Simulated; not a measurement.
Reaction (redistribution): `CO[SiH](F)O[SiH2]F` + `N[SiH](F)F` → `CO[SiH](N)F` + `F[SiH2]O[SiH](F)F`

Computed with an electronic-structure code on PBE0-D4/def2-TZVP structures; ΔE is electronic, products minus reactants. CCSD(T)/CBS is the MP2 limit (def2-TZVPP, def2-QZVPP) plus CCSD(T) − MP2 in def2-TZVPP, frozen cores. This one scheme is used for every species. Functionals use def2-TZVPP. B3LYP here is the variant with VWN-RPA as its local correlation; programs differ in this. Each species was taken in one conformer, which may not be the lowest.

**Question.** Is it downhill or uphill in electronic energy at CCSD(T)/CBS, and by how much? (Best estimate.)

**Answer.** The calculation gave: Nearly level: ΔE = +1.6 kJ/mol.

**Question.** What do these levels give: r2SCAN-D4, PBE0-D4, B2PLYP, PBE, r2SCAN, B3LYP, HF/def2-TZVPP, SCS-MP2/def2-TZVPP, CCSD/def2-TZVPP, CCSD(T)/def2-TZVPP, HF/def2-QZVPP, MP2/def2-QZVPP? (Estimate.)

**Answer.** The program gave: r2SCAN-D4 2.0, PBE0-D4 2.5, B2PLYP 0.8, PBE 1.0, r2SCAN 1.3, B3LYP 0.2, HF/def2-TZVPP -0.2, SCS-MP2/def2-TZVPP 0.9, CCSD/def2-TZVPP 1.3, CCSD(T)/def2-TZVPP 1.7, HF/def2-QZVPP -0.6, MP2/def2-QZVPP 1.1 kJ/mol.

Largest T1 diagnostic among the species: 0.012.

Wall times of runs on species here: PBE0-D4/def2-TZVP vibrational analysis (3 runs), 71 s to 2.3 min each. They ran on 2 to 4 threads of AMD EPYC 7R13 or Arm Neoverse V1 (where recorded). Some shared hosts; development build.
